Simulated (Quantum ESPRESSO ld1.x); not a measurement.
Te17+, configuration [Ar] 3d10 4s2 4p5 (the NIST ground configuration).

Method: non-relativistic Kohn-Sham, LDA (Slater exchange, VWN5 correlation), spin-polarised, spherical densities, point nucleus; open shells are filled with parallel spins first; relativity is left out, which matters for an element this heavy; computed with ld1.x of Quantum ESPRESSO 7.5.

Energy parts (hartree):
| part | energy |
|---|---|
| total | -6496.6174 |
| kinetic | 6493.7732 |
| electron-nucleus | -14866.1536 |
| Hartree | 2025.8108 |
| exchange-correlation | -150.0479 |

Orbitals (lengths in bohr, moments of r in powers of bohr; r(90%) holds 90 % of the orbital's charge):
| orbital | occ. | eigenvalue (hartree) | <r^4> | <1/r> | <r> | r(90%) |
|---|---|---|---|---|---|---|
| 1s up | 1 | -1131.9736 | 3.316e-06 | 51.43 | 0.02926 | 0.0520 |
| 1s down | 1 | -1131.9573 | 3.316e-06 | 51.43 | 0.02926 | 0.0520 |
| 2s up | 1 | -183.1126 | 0.0005887 | 11.79 | 0.1260 | 0.194 |
| 2s down | 1 | -183.1019 | 0.0005887 | 11.79 | 0.1260 | 0.194 |
| 2p up | 3 | -172.9404 | 0.0003832 | 11.81 | 0.1073 | 0.174 |
| 2p down | 3 | -172.9256 | 0.0003832 | 11.81 | 0.1073 | 0.174 |
| 3s up | 1 | -48.4875 | 0.02426 | 4.317 | 0.3337 | 0.489 |
| 3s down | 1 | -48.4694 | 0.02422 | 4.317 | 0.3336 | 0.488 |
| 3p up | 3 | -44.2428 | 0.02310 | 4.248 | 0.3236 | 0.484 |
| 3p down | 3 | -44.2234 | 0.02306 | 4.249 | 0.3235 | 0.484 |
| 3d up | 5 | -36.3897 | 0.01839 | 4.123 | 0.2929 | 0.458 |
| 3d down | 5 | -36.3713 | 0.01835 | 4.124 | 0.2928 | 0.458 |
| 4s up | 1 | -19.1704 | 0.4777 | 1.938 | 0.7219 | 1.02 |
| 4s down | 1 | -19.0981 | 0.4789 | 1.937 | 0.7221 | 1.02 |
| 4p up | 3 | -17.5690 | 0.5286 | 1.872 | 0.7354 | 1.05 |
| 4p down | 2 | -17.4975 | 0.5304 | 1.871 | 0.7358 | 1.05 |
| 4d up | 0 | -14.7695 | 0.6376 | 1.739 | 0.7590 | 1.11 |
| 4d down | 0 | -14.7012 | 0.6409 | 1.738 | 0.7597 | 1.11 |
| 5s up | 0 | -10.1040 | 4.732 | 1.077 | 1.297 | 1.80 |
| 5s down | 0 | -10.0767 | 4.770 | 1.075 | 1.300 | 1.81 |

The highest occupied level is 4p down at -476.13 eV. The density falls to 0.001 e/bohr^3 at r = 1.71 bohr. Summed over all electrons, <r^2> = 6.335 bohr^2, which gives a Langevin (diamagnetic) susceptibility term of -5.02 x 10^-6 cm^3/mol. Spin moment in Bohr magnetons: 1. For comparison, the ionisation energy in NIST's Atomic Spectra Database is 491 eV (theoretical). In exact Kohn-Sham theory the highest level is minus the ionisation energy, but local and semilocal functionals leave it too shallow, through self-interaction and a potential that decays too fast; potentials with the right tail come closer.

The calculation behind this took 0.67 s (wall time) on one thread (processor not recorded).
